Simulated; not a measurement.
Results of a calculation; reference values are marked as such.
Task: These are the eigenvalues of the occupied orbitals of an atom or ion with whole-number occupations (Ry). Code: a radial shooting solver on a logarithmic mesh with Libxc functionals. Model: scalar-relativistic Kohn-Sham, PBE, spin-unpolarised, spherical densities, point nucleus.

| orbital | eigenvalue |
|---|---|
| 1s | -16615.50 |
| 2s | -3485.362 |
| 2p | -2463.660 |
| 3s | -945.9043 |
| 3p | -676.3531 |
| 3d | -539.1819 |
| 4s | -278.6275 |
| 4p | -192.0476 |
| 4d | -140.0102 |
| 4f | -93.93390 |
| 5s | -77.22048 |
| 5p | -48.12265 |
| 5d | -28.75495 |
| 6s | -16.64385 |
| 5f | -11.35548 |
| 6p | -8.21181 |
| 6d | -2.64234 |
| 7s | -2.10398 |
| 7p | -0.52105 |

Which element is it, and in what charge state? The configuration may be excited.

Result: Z = 118, oganesson, charge 0: Og in [Rn] 5f14 6d10 7s2 7p6. The list shows which subshells hold electrons but not how many an open one holds; the 1s level, -8307.7 hartree, gives Z - s = 128.9 by -(Z - s)^2/2, which with screening and relativity narrows Z to a few neighbours, and the depths of the outer levels then fix element, charge and occupations together.

Timing: the calculation behind this took 0.29 s of wall time on one thread (processor not recorded).
